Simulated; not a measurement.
Compare A (`S[SiH2][CH2][GaH2]`) with its isomer B (`[SiH3][CH2][GaH][SH]`).

Isolated molecules relaxed with PBE0-D4/def2-TZVP; ΔE leaves out vibrations. CBS: MP2 limit from def2 TZ/QZ plus the TZ coupled-cluster correction, frozen cores. Functionals use def2-TZVPP. B3LYP here is the variant with VWN-RPA as its local correlation; programs differ in this. For Ga outer-core shells are correlated without core-valence functions, which leaves a few kJ/mol of doubt a bond. Scalar relativity is left out up to krypton. Each species was taken in one conformer, which may not be the lowest.

Which isomer does CCSD(T)/CBS put lower? Give the gap. (Best estimate.)

Computed: B, by 48.2 kJ/mol.

Give E(B) − E(A) in kJ/mol with ωB97M-V, B2PLYP, CCSD/def2-TZVPP, B3LYP, CCSD(T)/def2-TZVPP, MP2/def2-TZVPP, B3LYP-D4. (Best estimate.)

The program gave: ωB97M-V -43.8, B2PLYP -47.8, CCSD/def2-TZVPP -48.4, B3LYP -47.0, CCSD(T)/def2-TZVPP -49.0, MP2/def2-TZVPP -48.4, B3LYP-D4 -47.6. None reverses the order clearly.

Largest T1 diagnostic: 0.013.

Wall-clock times of runs on species here (11 atoms): PBE0-D4/def2-TZVPP single point (2 runs), 1.6 to 3.6 s each; CCSD(T)/def2-TZVPP single point (2 runs), 53 s to 2.6 min each. They ran on 4 threads of AMD EPYC 9R45 or Arm Neoverse V2. The hosts were shared, so the times are rough. The program was a development build.
